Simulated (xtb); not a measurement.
C$_{3}$H$_{7}$, charge +1, singlet, at a GFN2-xTB geometry (a state made from the parent by changing its charge); xtb 6.7.1 with GFN1-xTB.

Here is a job for xtb.
```
$ xtb mol.xyz --gfn 1 --chrg 1 --acc 0.1 --json

# file mol.xyz
10

C      1.24701992     0.22197963     0.19072894
C      0.03215475    -0.27921982    -0.35640899
C     -1.27506950     0.02159251     0.12017772
H      1.91425546    -0.61745011     0.44033137
H      1.12260656     0.88662236     1.04259355
H      1.83835994     0.70493350    -0.60250462
H      0.10928443    -0.94898519    -1.21132822
H     -1.81431902    -0.91369587     0.33603075
H     -1.89021454     0.40868774    -0.70680523
H     -1.30460378     0.69377365     0.97469641
```

Output, abridged:

```
   ID    Z sym.   atoms
    1    6 C      1-3
    2    1 H      4-10

           -------------------------------------------------
          |                Calculation Setup                |
           -------------------------------------------------

           -------------------------------------------------
          |                 G F N 1 - x T B                 |
           -------------------------------------------------

          ...................................................
          :                      SETUP                      :
          :.................................................:
          :  # basis functions                  26          :
          :  # atomic orbitals                  26          :
          :  # shells                           20          :
          :  # electrons                        18          :
          :  # halogen bonds                     0          :
          :  max. iterations                   250          :
          :  Hamiltonian                  GFN1-xTB          :
          :  restarted?                      false          :
          :  GBSA solvation                  false          :
          :  PC potential                    false          :
          :  electronic temp.          300.0000000     K    :
          :  accuracy                    0.1000000          :
          :  -> integral cutoff          0.3500000E+02      :
          :  -> integral neglect         0.1000000E-08      :
          :  -> SCF convergence          0.1000000E-06 Eh   :
          :  -> wf. convergence          0.2000000E-05 e    :
          :  Broyden damping             0.4000000          :
          :  net charge                          1          :
          :  unpaired electrons                  0          :
          ...................................................

 iter      E             dE          RMSdq      gap      omega  full diag
   1     -9.6845300 -0.968453E+01  0.733E+00    4.45       0.0  T
   2     -9.7380937 -0.535636E-01  0.439E+00    3.52       1.0  T
   3     -9.7382047 -0.111004E-03  0.119E+00    3.63       1.0  T
   4     -9.7389287 -0.724085E-03  0.105E-01    3.51       1.0  T
   5     -9.7389782 -0.494523E-04  0.293E-02    3.54       1.1  T
   6     -9.7389843 -0.610104E-05  0.114E-02    3.53       2.8  T
   7     -9.7389855 -0.115919E-05  0.111E-03    3.54      28.5  T
   8     -9.7389855 -0.986876E-08  0.383E-04    3.54      82.5  T
   9     -9.7389855 -0.106125E-08  0.117E-04    3.54     269.8  T
  10     -9.7389855 -0.992006E-10  0.573E-07    3.54   55205.7  T
  11     -9.7389855 -0.177636E-14  0.210E-09    3.54  100000.0  T

   *** convergence criteria satisfied after 11 iterations ***

         :::::::::::::::::::::::::::::::::::::::::::::::::::::
         ::                     SUMMARY                     ::
         :::::::::::::::::::::::::::::::::::::::::::::::::::::
         :: total energy              -9.578869262654 Eh    ::
         :: gradient norm              0.013320730078 Eh/a0 ::
         :: HOMO-LUMO gap              3.535344673821 eV    ::
         ::.................................................::
         :: SCC energy                -9.738985469211 Eh    ::
         :: -> electrostatic           0.124030875089 Eh    ::
         :: repulsion energy           0.162360394692 Eh    ::
         :: dispersion energy         -0.002244188136 Eh    ::
         :: halogen bond corr.         0.000000000000 Eh    ::
         :: add. restraining           0.000000000000 Eh    ::
         :: total charge               1.000000000000 e     ::
         :::::::::::::::::::::::::::::::::::::::::::::::::::::

           -------------------------------------------------
          |                Property Printout                |
           -------------------------------------------------

    * Orbital Energies and Occupations

         #    Occupation            Energy/Eh            Energy/eV
      -------------------------------------------------------------
         1        2.0000           -0.9163363             -24.9348
         2        2.0000           -0.8864011             -24.1202
         3        2.0000           -0.8460544             -23.0223
         4        2.0000           -0.8080043             -21.9869
         5        2.0000           -0.7858884             -21.3851
         6        2.0000           -0.7726514             -21.0249
         7        2.0000           -0.7456003             -20.2888
         8        2.0000           -0.7366988             -20.0466
         9        2.0000           -0.7285789             -19.8256 (HOMO)
        10                         -0.5986574             -16.2903 (LUMO)
        11                         -0.3582578              -9.7487
        12                         -0.3530701              -9.6075
        13                         -0.3392757              -9.2322
        14                         -0.2888040              -7.8588
        15                         -0.2883771              -7.8471
        16                         -0.2842505              -7.7349
        17                         -0.2629383              -7.1549
        18                         -0.0465467              -1.2666
        19                         -0.0304575              -0.8288
        20                         -0.0158079              -0.4302
       ...                                ...                  ...
        26                          0.2385710               6.4918
      -------------------------------------------------------------
                  HL-Gap            0.1299215 Eh            3.5353 eV
             Fermi-level           -0.6636182 Eh          -18.0580 eV

  Mulliken/CM5 charges         n(s)   n(p)   n(d)
     1C    -0.08371 -0.22952   1.025  3.059  0.000
     2C     0.20830  0.13610   1.170  2.622  0.000
     3C    -0.08371 -0.22952   1.025  3.059  0.000
     4H     0.15941  0.21034   0.841  0.000  0.000
     5H     0.10425  0.15689   0.896  0.000  0.000
     6H     0.15941  0.21034   0.841  0.000  0.000
     7H     0.11297  0.16780   0.887  0.000  0.000
     8H     0.15941  0.21034   0.841  0.000  0.000
     9H     0.15941  0.21034   0.841  0.000  0.000
    10H     0.10425  0.15689   0.896  0.000  0.000

Wiberg/Mayer (AO) data.
largest (>0.10) Wiberg bond orders for each atom

 ---------------------------------------------------------------------------
     #   Z sym  total        # sym  WBO       # sym  WBO       # sym  WBO
 ---------------------------------------------------------------------------
     1   6 C    3.984 --     2 C    1.245     5 H    0.972     4 H    0.861
                             6 H    0.861
     2   6 C    3.730 --     1 C    1.245     3 C    1.245     7 H    0.961
     3   6 C    3.984 --     2 C    1.245    10 H    0.972     8 H    0.861
                             9 H    0.861
     4   1 H    0.975 --     1 C    0.861
     5   1 H    0.988 --     1 C    0.972
     6   1 H    0.975 --     1 C    0.861
     7   1 H    0.988 --     2 C    0.961
     8   1 H    0.975 --     3 C    0.861
     9   1 H    0.975 --     3 C    0.861
    10   1 H    0.988 --     3 C    0.972
 ---------------------------------------------------------------------------

Topologies differ in total number of bonds
Writing topology from bond orders to xtbtopo.mol

 dipole moment from electron density (au)
     X       Y       Z
   0.0301  -0.2613  -0.3336  total (Debye):    1.080

           -------------------------------------------------
          | TOTAL ENERGY               -9.578869262654 Eh   |
          | GRADIENT NORM               0.013320730078 Eh/α |
          | HOMO-LUMO GAP               3.535344673821 eV   |
           -------------------------------------------------

normal termination of xtb
```
